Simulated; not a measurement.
Reaction (formal exchange of groups at a C–Al bond): `C[CH2][AlH][CH3]` + `Cl[SiH2]S[SiH2]Cl` → `C[SiH](Cl)S[SiH2]Cl` + `C[CH2][AlH2]`

Computed with an electronic-structure code on PBE0-D4/def2-TZVP structures; ΔE is electronic, products minus reactants. CCSD(T)/CBS adds triple-zeta CCSD(T) − MP2 to the extrapolated MP2 energy (def2 sets, frozen cores). DFT in def2-TZVPP. B3LYP here is the variant with VWN-RPA as its local correlation; programs differ in this. Each species was taken in one conformer, which may not be the lowest.

```tsv
level	ΔE (kJ/mol)	difference from CCSD(T)/CBS
PBE-D4	-10.1	0.7
r2SCAN-D4	-10.2	0.6
PBE0-D4	-11.7	-0.9
B3LYP-D4	-11.2	-0.4
ωB97X-V	-12.4	-1.6
ωB97M-V	-11.6	-0.8
B2PLYP	-9.0	1.8
PBE	-7.4	3.4
r2SCAN	-9.5	1.3
PBE0	-9.4	1.4
B3LYP	-6.9	3.9
HF/def2-TZVPP	-12.3	-1.5
MP2/def2-TZVPP	-12.2	-1.4
SCS-MP2/def2-TZVPP	-11.7	-0.9
CCSD/def2-TZVPP	-10.8	0.0
CCSD(T)/def2-TZVPP	-10.9	-0.1
HF/def2-QZVPP	-12.1	-1.3
MP2/def2-QZVPP	-12.1	-1.3
SCS-MP2/def2-QZVPP	-11.6	-0.8
HF/CBS(def2)	-12.0	-1.2
MP2/CBS(def2)	-12.2	-1.4
CCSD/CBS(def2)	-10.7	0.1
CCSD(T)/CBS	-10.8	0
```

Largest T1 diagnostic among the species: 0.010.

The D4 term adds −4.3 kJ/mol with B3LYP and −2.3 kJ/mol with PBE0; it sums over pairs of atoms, weighted by their polarisabilities, and B3LYP, whose exchange is more repulsive, gets the larger term.

CCSD(T)/CBS has its own doubt, a few kJ/mol and more with outer-core shells, so smaller differences from it don't rank the levels.

Wall times of runs on species here (9 to 13 atoms): PBE0-D4/def2-TZVPP single point (4 runs), 1.5 to 8 s each on 2 to 4 threads, plus one NVIDIA H100 GPU for one of the runs; PBE0-D4/def2-TZVP vibrational analysis (2 runs), 58 s to 2 min each on 2 to 4 threads. They ran on AMD EPYC 7R13 or Intel Xeon at 2.8 GHz (where recorded). Some hosts and some GPUs were shared, so the times are rough. The program was a development build.
